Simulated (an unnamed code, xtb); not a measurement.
Final energies of Cl4HSi2 (drawn as Cl[SiH][Si](Cl)(Cl)Cl), multiplicity 2 in kcal/mol relative to the start "every atom displaced at random, sigma 0.10 A", each level at its own relaxed geometry (xtb for GFN2-xTB, else the unnamed code in def2-TZVP; the unnamed code runs unrestricted). A few starts can't show that the lowest structure is among them.

GFN2-xTB has no spin polarisation.

The structure taken as zero, at PBE0/def2-TZVP:

```xyz
7

Cl     2.3365    -1.4855    -0.4319
Si     1.2446     0.2219    -0.7482
Si    -0.8950     0.0037     0.1525
Cl    -0.9034    -0.3827     2.1571
Cl    -1.8951    -1.4999    -0.7909
Cl    -1.8701     1.7681    -0.1763
H      1.9824     1.3745    -0.1622
```
Charge 0, spin multiplicity 2.

Some of these ends are very flat (a mode under 20 cm⁻¹), so their symmetry is not resolved and earns no star.

```tsv
start	ends at PBE0 as	GFN2-xTB	PBE	PBE0
positions of Si3 and Cl4 exchanged	complex of Cl3HSi + ClSi (closest contact Cl···Si 3.0 Å) (C1)	18.5	28.0	(withheld)
every atom displaced at random, sigma 0.10 A	same bonds (C1)	0.0	0.0	0.0
```

### Question
Estimate the withheld PBE0 energies.

### Answer

- positions of Si3 and Cl4 exchanged, PBE0: 29.7

positions of Si3 and Cl4 exchanged at PBE0: Which piece holds the spin is not read from the run.
